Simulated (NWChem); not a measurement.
|  | SMILES | formula | geometry optimised at |
|---|---|---|---|
| A | C=C[SiH](C)F | C3H7FSi | PBE-D3(BJ)/def2-SVP |
| B | C#CB(F)F | C2HBF2 | PBE0/def2-SVP |
| C | CBS | CH5BS | PBE-D3(BJ)/def2-SVP |
| D | [SiH3][Sn][SH] | SnSiH4S, singlet | PBE0/def2-SVP |

Rank by lowest singlet excitation energy, lowest first, as NWChem gives it at BHandHLYP/def2-SVP, TDA; def2 core potentials past Kr. Flexible species stand in one conformer each, which need not be the lowest.

D (2.50 eV), B (5.34 eV), C (6.76 eV), A (7.16 eV)
